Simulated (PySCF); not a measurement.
Shifts of the heteroatoms

Geometry (Å), atoms numbered from 1 in this order:
```xyz
20

C     2.9575   -0.0650    0.5856
Si    1.1398   -0.3431    1.0578
C     0.1429   -0.4659   -0.5583
C     0.0317    0.8059   -1.4282
C    -1.4382    0.4982   -1.6041
O    -2.2950    0.9365   -2.3219
C    -1.4031   -0.5752   -0.5621
Si   -2.4055   -0.0247    0.9661
H     3.0830    0.8392   -0.0035
H     3.3507   -0.8926    0.0019
H     3.5766    0.0330    1.4718
H     0.6580    0.7879    1.8603
H     0.9945   -1.5955    1.8095
H     0.5563   -1.2790   -1.1630
H     0.1879    1.7362   -0.8817
H     0.6191    0.8404   -2.3447
H    -1.8036   -1.5357   -0.8917
H    -2.0574    1.3519    1.3187
H    -2.0790   -0.9302    2.0681
H    -3.8214   -0.1115    0.6163
```

PySCF 2.14.0 with density-fitted response routines calculation with GFN2-xTB geometry and shieldings: GIAO PBE0/pcSseg-1; no solvent, non-relativistic, equivalent nuclei averaged, a single conformation.

Question: Predict the ²⁹Si NMR data.

Answer: 
```json
{"atoms": "Si2", "environment": "silicon bonded to 2 C, 2 H", "σ (ppm)": "391.2", "δ (ppm)": "-41.6"}
{"atoms": "Si8", "environment": "silicon bonded to C, 3 H", "σ (ppm)": "424.4", "δ (ppm)": "-68.9"}
```

Shieldings were converted by a linear fit to measured shifts: ²⁹Si (scatter 8.9 ppm rms, 25.8 ppm with the 6 outliers that the fit left out vs TMS, solution or neat liquid). A few per cent of atoms miss by over 2 rms, more outside the fitted compound classes.

On a 300 MHz spectrometer ²⁹Si resonates near 59.6 MHz, so 1 ppm is 59.6 Hz.

Question: What are the ¹⁷O shifts?

Answer: 
```csv
atoms,environment,σ (ppm),δ (ppm)
O6,ketone oxygen,-311.1,550.1
```

Shieldings were converted by a linear fit to measured shifts: ¹⁷O: δ = 266.70 − 0.911σ (rms 10.7 ppm, 155 shifts, 12.2 ppm with the 3 outliers that the fit left out vs liquid water, solution or neat liquid). Occasional misses reach two or three times the rms, and more in compound classes unlike the fitted ones.

On a 300 MHz spectrometer ¹⁷O resonates near 40.7 MHz, so 1 ppm is 40.7 Hz.

Timing: a run of the PBE0/pcSseg-1 NMR shielding calculation behind this (20 atoms in its input) needed 66 s (wall time) on one thread of Arm Neoverse N1, with a peak memory of 0.96 GiB. The host was shared with other jobs.
